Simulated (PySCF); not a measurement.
NICS in rings of unrelated molecules.

NICS is the negative of the GIAO shielding at a point without a nucleus: at the ring centre (0) and 1 Å above and below it (1); zz is the component along the ring normal. Level: GIAO PBE0/pcSseg-1 (PySCF, non-relativistic, gas phase) on the PBE0-D3(BJ)/def2-SVP geometries, one conformer each. Spin–orbit coupling is left out although an atom past zinc is present. Atom numbers follow the mapped SMILES.

Problem. Order these rings by mean NICS(1)zz, lowest (most negative) first (ppm).
A. ring C3–C4–C5–P6–C7–P9 in `[CH2:1]=[CH:2][c:3]1[cH:4][cH:5][p:6][c:7]([CH3:8])[p:9]1`
B. ring P4–C5–C6–C7–C8–C9 in `[CH:1]#[C:2][CH2:3][PH+:4]1[CH:5]=[CH:6][CH2:7][CH:8]=[CH:9]1` (charge +1)
C. ring C2–C3–C4–C5–Ge6 in `[F:1][C@@H:2]1[CH2:3][CH2:4][CH2:5][GeH2:6]1`
D. ring C2–N3–N4–C5–C6 in `[CH3:1][C:2]1=[N:3][NH:4][CH2:5][C@H:6]1[CH3:7]`
E. ring C2–Ge3–C4–C5 in `[CH3:1][C@@H:2]1[GeH2:3][CH2:4][C@H:5]1[F:6]`
F. ring C5–C6–C7–C8–C9–C10 in `[SiH3:1][O:2][SiH2:3][O:4][c:5]1[cH:6][cH:7][cH:8][cH:9][cH:10]1`

Solution. F (-27.4), A (-22.1), D (-4.1), C (-2.5), B (1.3), E (4.3).

```
                    SMILES                                                       ring  NICS(0)  NICS(1)  NICS(1)zz  HOMA  rms pucker (Å)  ring atoms with four or more neighbours
    [SiH3]O[SiH2]Oc1ccccc1           6-membered carbocycle; formal bonds all aromatic     -9.7    -11.1      -27.4  0.98            0.00                                        0
            C=Cc1ccpc(C)p1        6-membered ring with 2 P; formal bonds all aromatic     -6.0     -9.3      -22.1  0.83            0.01                                        0
            CC1=NNC[C@H]1C  5-membered ring with 2 N; formal bonds 1 double, 4 single     -3.3     -4.0       -4.1     –            0.13                                        2
    F[C@@H]1CC[CH2][GeH2]1           5-membered ring with Ge; formal bonds all single     -4.6     -3.8       -2.5     –            0.20                                        5
        C#CC[PH+]1C=CCC=C1    6-membered ring with P; formal bonds 2 double, 4 single      0.8     -1.8        1.3     –            0.00                                        2
C[C@@H]1[GeH2][CH2][C@H]1F           4-membered ring with Ge; formal bonds all single      0.3     -1.0        4.3     –            0.16                                        4
```

NICS(0) gives another order. The isotropic NICS(1) gives the same order. HOMA uses Krygowski's 1993 parameters; it is left out where a ring has a four-coordinate atom, a triple bond, no multiple bond or a kind of bond without parameters. NICS(1) and NICS(1)zz are means over the two faces.

Cost: 6 timed runs behind this (PBE0/pcSseg-1 NMR shielding; inputs of 15 to 20 atoms) took 19 to 63 s of wall time each (median 36 s), on one thread of various Arm Neoverse processors. The hosts were shared, so the times are rough.
